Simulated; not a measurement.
Reactions of CH3AlOTe, SMILES `[TeH][Al]1[CH2][O]1`.

Calculated with an electronic-structure code (gas phase, PBE0-D4/def2-TZVP geometries, no zero-point term in ΔE). CCSD(T)/CBS adds triple-zeta CCSD(T) − MP2 to the extrapolated MP2 energy (def2 sets, frozen cores). This one scheme is used for every species, atoms too. Open shells (•) are unrestricted, without spin–orbit coupling. Spin–orbit coupling would lower the free atoms: a little for Al, C, O; strongly for Te. def2 core potentials past Kr. For Te outer-core shells are correlated without core-valence functions, so the limit isn't a true one: a few kJ/mol of doubt a bond, and 10 to 20 or more in all where bonds break to atoms. Each species was taken in one conformer, which may not be the lowest.

Question: Order these by ΔE at CCSD(T)/CBS, lowest first. (Best estimate.)
A. `[TeH][Al]1[CH2][O]1` + HCl → `[Cl][Al]1[CH2][O]1` + H₂Te
B. `[TeH][Al]1[CH2][O]1` + CH₃OH → `C[O][Al]1[CH2][O]1` + H₂Te
C. `[TeH][Al]1[CH2][O]1` → Al• + C• + 3 H• + O• + Te•
D. `[TeH][Al]1[CH2][O]1` + H–F → `[F][Al]1[CH2][O]1` + H₂Te
E. `[TeH][Al]1[CH2][O]1` + `BN` → `N[BH][Al]1[CH2][O]1` + H₂Te
F. `[TeH][Al]1[CH2][O]1` + NH₃ → `[NH2][Al]1[CH2][O]1` + H₂Te
G. `[TeH][Al]1[CH2][O]1` + CH₄ → `[CH3][Al]1[CH2][O]1` + H₂Te

Answer: D (-0.47 eV), A (-0.33 eV), B (-0.01 eV), F (+0.40 eV), G (+1.22 eV), E (+1.38 eV), C (+23.46 eV).

Largest T1 diagnostic: 0.018, for Al•.

Wall times of runs on species here (2 to 10 atoms): PBE0-D4/def2-TZVP relaxation (14 runs), 0.65 s to 1.8 min each on 2 to 4 threads; PBE0-D4/def2-TZVP vibrational analysis (13 runs), 1.2 s to 3.8 min each on 2 threads. They ran on various AMD EPYC, Arm Neoverse and Intel Xeon processors (where recorded). Some hosts were shared, so the times are rough. The program was a development build.
